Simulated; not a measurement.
Gas-phase electronic energies from the program, PBE0-D4/def2-TZVP geometries. CBS: MP2 limit from def2 TZ/QZ plus the TZ coupled-cluster correction, frozen cores. Double bonds are as drawn, so ΔE can hold a change between cis and trans. DFT in def2-TZVPP. B3LYP here is the variant with VWN-RPA as its local correlation; programs differ in this. Each species was taken in one conformer, which may not be the lowest.

Reaction (substitution at a C–C bond): `F/C(=C/C(F)F)C(F)F` + `OC(F)CF` → `FCC(F)OC(F)F` + `F/C=C/C(F)F`

Question: Is it downhill or uphill in electronic energy at CCSD(T)/CBS, and by how much? (Estimate.)

Answer: The calculation gave: Downhill: ΔE = -0.05 eV.

Question: What do these levels give: PBE0-D4, B3LYP-D4, ωB97M-V, PBE0, B3LYP, HF/def2-TZVPP, SCS-MP2/def2-TZVPP, CCSD/def2-TZVPP, HF/def2-QZVPP, MP2/def2-QZVPP, HF/CBS(def2), MP2/CBS(def2)? (An estimate is asked.)

Answer: The calculation gave: PBE0-D4 -0.05, B3LYP-D4 -0.05, ωB97M-V -0.07, PBE0 -0.07, B3LYP -0.08, HF/def2-TZVPP -0.26, SCS-MP2/def2-TZVPP -0.09, CCSD/def2-TZVPP -0.10, HF/def2-QZVPP -0.26, MP2/def2-QZVPP -0.05, HF/CBS(def2) -0.26, MP2/CBS(def2) -0.03 eV.

Largest T1 diagnostic among the species: 0.012.

In def2-TZVPP, CCSD(T) changes the Hartree–Fock value by +0.18 eV (the triples alone add +0.02 eV) and MP2 changes it by +0.20 eV. From PBE to PBE0 (25 % exact exchange), in def2-TZVPP and without D4, ΔE moves by −0.05 eV.

Wall-clock times of runs on species here (9 to 12 atoms): PBE0-D4/def2-TZVPP single point (4 runs), 1.6 to 9.6 s each on 2 to 4 threads, plus one NVIDIA H100 GPU for 2 of the runs; PBE0-D4/def2-TZVP vibrational analysis (3 runs), 81 s to 2.7 min each on 2 to 4 threads, plus one NVIDIA H100 GPU for one of the runs. They ran on AMD EPYC 7R13 or Arm Neoverse V2. The hosts and some GPUs were shared with other jobs. The program was a development build.
